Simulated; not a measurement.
All-electron atom: Cn I in [Rn] 5f14 6d10 7s2 (a chosen configuration; the ground configuration is not known).

Method: scalar-relativistic Kohn-Sham, AM05, spin-polarised, spherical densities, finite nucleus; Fermi nuclear charge, rms radius 6.07 fm (estimated from 0.836 A^(1/3) + 0.57 fm); computed with a radial shooting solver on a logarithmic mesh with Libxc functionals.

Energy parts (hartree):
total: -46888.5088
kinetic: 62019.7138
electron-nucleus: -124964.7241
Hartree: 16719.0379
exchange-correlation: -662.5363

Orbitals (lengths in bohr, moments of r in powers of bohr; <r^-3> diverges for s and p1/2):
1s: occ. 2; eigenvalue (hartree) -7056.491
2s: occ. 2; eigenvalue (hartree) -1436.302
2p: occ. 6; eigenvalue (hartree) -1079.709; <r^-3> 116000
3s: occ. 2; eigenvalue (hartree) -384.6675
3p: occ. 6; eigenvalue (hartree) -289.5431; <r^-3> 30530
3d: occ. 10; eigenvalue (hartree) -231.6787; <r^-3> 2680
4s: occ. 2; eigenvalue (hartree) -109.5895
4p: occ. 6; eigenvalue (hartree) -78.80843; <r^-3> 8860
4d: occ. 10; eigenvalue (hartree) -56.80638; <r^-3> 733.6
4f: occ. 14; eigenvalue (hartree) -36.36123; <r^-3> 172.2
5s: occ. 2; eigenvalue (hartree) -28.25006
5p: occ. 6; eigenvalue (hartree) -17.98486; <r^-3> 2539
5d: occ. 10; eigenvalue (hartree) -9.97814; <r^-3> 185.2
5f: occ. 14; eigenvalue (hartree) -2.66363; <r^-3> 31.44
6s: occ. 2; eigenvalue (hartree) -4.99148
6p: occ. 6; eigenvalue (hartree) -2.24979; <r^-3> 503.0
6d: occ. 10; eigenvalue (hartree) -0.29749; <r^-3> 19.55
7s: occ. 2; eigenvalue (hartree) -0.34078

The highest occupied level is 6d at -8.095 eV. The electron density at the nucleus is 4.041e+07 e/bohr^3 (large components only). Summed over all electrons, <r^2> = 77.87 bohr^2, which gives a Langevin (diamagnetic) susceptibility term of -61.7 x 10^-6 cm^3/mol.

Time and hardware: the calculation behind this took 0.37 s of wall time on one thread (processor not recorded).
